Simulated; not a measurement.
Polarisability of the curium ion Cm5+, [Rn] 5f5, at imaginary frequency. All-electron calculation, non-relativistic Kohn-Sham, LB94 model potential, spin-polarised, spherical densities, point nucleus; open shells are filled with parallel spins first (spin-orbit coupling, left out, can overturn this in heavy ions); relativity is left out, which matters for an element this heavy. Program: a radial shooting solver on a logarithmic mesh with Libxc functionals. Response by self-consistent Sternheimer equations with the Hartree and adiabatic LDA kernel.

w (hartree)  alpha1(iw) (bohr^3)
0.00266                    5.557
0.0143                     5.556
0.0360                     5.553
0.0697                     5.542
0.118                      5.514
0.186                      5.453
0.280                      5.326
0.413                      5.083
0.605                      4.647
0.892                      3.941
1.35                       2.979
2.12                       1.935
3.59                       1.046
6.94                      0.4239
17.5                      0.1011

Static values: alpha1 = 5.557 bohr^3 (0.8234 angstrom^3; uncoupled 10.38). C6 = 35.36, triple-dipole C9 = 139.3 atomic units. One-pole (London) frequency 4 C6 / (3 alpha1^2) = 1.527 hartree, against 2.977 for minus the highest occupied eigenvalue.

Timing: the calculation behind this took 4.3 s (wall time) on one thread (processor not recorded).
